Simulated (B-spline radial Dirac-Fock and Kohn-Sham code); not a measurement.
**Ionisation of each subshell: Ac**

System: atomic actinium in the configuration [Rn] 5f1 6d1 7s1 (an excited configuration); nuclear rms radius 5.6697 fm (A = 227).

Input of the calculation (task.json; shells as n, l, electrons):

```json
{"items": [{
  "Z": 89,
  "q": 0,
  "cfg": [[1, 0, 2], [2, 0, 2], [2, 1, 6], [3, 0, 2], [3, 1, 6], [3, 2, 10], [4, 0, 2], [4, 1, 6], [4, 2, 10], [4, 3, 14], [5, 0, 2], [5, 1, 6], [5, 2, 10], [5, 3, 1], [6, 0, 2], [6, 1, 6], [6, 2, 1], [7, 0, 1]],
  "A": 227,
  "rrms": 5.6697,
  "do": ["binding"]
}]}
```

Run with: `python xray_run.py task.json out`

Model: Dirac-Fock ΔSCF + Breit + QED. Program: a B-spline atomic structure program. The model has no electron correlation. Energies are counted from the vacuum level. Subshells whose hole state is unreliable or did not converge are left out.

All terms are in eV, carry their sign (relaxation lowers the binding energy) and add up to the binding energy; ⟨r⟩ is the mean radius of the orbital in the initial state.

```csv
subshell,−ε (Koopmans),relaxation,Gaunt,retardation,QED,binding energy,⟨r⟩ (bohr)
1s,107520.3,-108.98,-473.06,45.40,-227.60,106756.1,0.014
2s,20013.7,-68.45,-56.41,4.31,-36.85,19856.3,0.059
2p1/2,19248.6,-73.99,-95.58,9.40,-2.31,19086.1,0.048
2p3/2,15994.7,-68.57,-61.61,14.38,-4.62,15874.3,0.058
3s,5073.9,-42.11,-10.94,0.81,-8.68,5013.0,0.154
3p1/2,4728.0,-43.59,-18.70,1.53,-0.80,4666.4,0.146
3p3/2,3976.8,-40.60,-11.60,2.86,-1.23,3926.2,0.163
3d3/2,3426.4,-44.14,-8.32,0.80,0.61,3375.4,0.141
3d5/2,3272.7,-43.14,-5.80,0.87,0.22,3224.9,0.146
4s,1307.7,-23.36,-2.44,0.18,-2.27,1279.8,0.337
4p1/2,1152.4,-23.45,-4.27,0.34,-0.16,1124.9,0.337
4p3/2,957.5,-21.84,-2.38,0.67,-0.28,933.7,0.371
4d3/2,707.6,-22.01,-1.30,0.11,0.17,684.5,0.370
4d5/2,671.1,-21.53,-0.72,0.13,0.08,649.1,0.381
4f5/2,342.3,-22.10,0.13,-0.08,0.15,320.4,0.375
4f7/2,333.2,-21.84,0.39,-0.08,0.11,311.8,0.381
5s,297.2,-13.76,-0.51,0.03,-0.53,282.4,0.719
5p1/2,236.3,-13.38,-0.86,0.06,-0.02,222.1,0.753
5p3/2,192.7,-12.60,-0.44,0.14,-0.05,179.8,0.828
5d3/2,100.5,-11.53,-0.15,0.01,0.04,88.83,0.945
5d5/2,93.99,-11.29,-0.05,0.01,0.02,82.67,0.974
5f,0.86,0.00,0.00,0.00,0.00,0.86,17.497
6p1/2,35.08,-6.83,-0.19,0.02,-0.01,28.07,1.816
6p3/2,27.62,-6.06,-0.12,0.03,-0.02,21.45,2.038
6d,8.41,-3.34,-0.07,0.01,-0.01,5.00,3.265
7s,8.67,-2.08,-0.07,0.01,-0.03,6.50,4.207
```

For the deepest level, K (1s), the Breit terms make up -0.401 % of the binding energy, QED -0.213 % and orbital relaxation -0.102 %.

Spin-orbit splittings: 2p 3211.8 eV, 3p 740.2 eV, 3d 150.5 eV, 4p 191.2 eV, 4d 35.43 eV, 4f 8.58 eV, 5p 42.36 eV, 5d 6.16 eV.
